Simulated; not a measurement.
Reaction (formal exchange of groups at a Ga–C bond): `C#[C][GaH][CH3]` + `FCCl` → `C#[C][GaH][Cl]` + `CCF`

Gas-phase electronic energies from the program, PBE0-D4/def2-TZVP geometries. CCSD(T)/CBS is the MP2 limit (def2-TZVPP, def2-QZVPP) plus CCSD(T) − MP2 in def2-TZVPP, frozen cores. This one scheme is used for every species. Functionals use def2-TZVPP. For Ga outer-core shells are correlated without core-valence functions, which leaves a few kJ/mol of doubt a bond. Scalar relativity is left out up to krypton.

CCSD(T)/CBS gives -159.6 kJ/mol.

Task: Another level gave -165.0 kJ/mol. Which?
A. ωB97M-V/def2-TZVPP
B. BHLYP/def2-TZVPP
C. PBE-QIDH/def2-TZVPP
D. BLYP-D4/def2-TZVPP

Result: C. PBE-QIDH -165.0, BLYP-D4 -153.4, ωB97M-V -160.0, BHLYP -171.8 kJ/mol.

Largest T1 diagnostic among the species: 0.013.

Leaving LDA and LC-ωPBE aside and taking each functional with its dispersion term where it has one, the values, not all of them listed here, spread over 22.2 kJ/mol, from BHLYP-D4 to revPBE-D4. At CCSD(T), def2-SVP lies −22.1 kJ/mol from the extrapolated value and def2-TZVPP −1.7 kJ/mol. From PBE to PBE0 (25 % exact exchange), in def2-TZVPP and without D4, ΔE moves by −8.5 kJ/mol.

CCSD(T)/CBS has its own doubt, a few kJ/mol and more with outer-core shells, so smaller differences from it don't rank the levels.

Wall-clock times of runs on species here (5 to 9 atoms): LC-wPBE/def2-TZVPP single point (3 runs), 0.7 to 2 s each on 4 threads; PBE0-D4/def2-TZVP vibrational analysis (4 runs), 9.5 s to 1.7 min each on 2 to 4 threads. The processor was Arm Neoverse V2 (where recorded). Some hosts were shared with other jobs. The program was a development build.
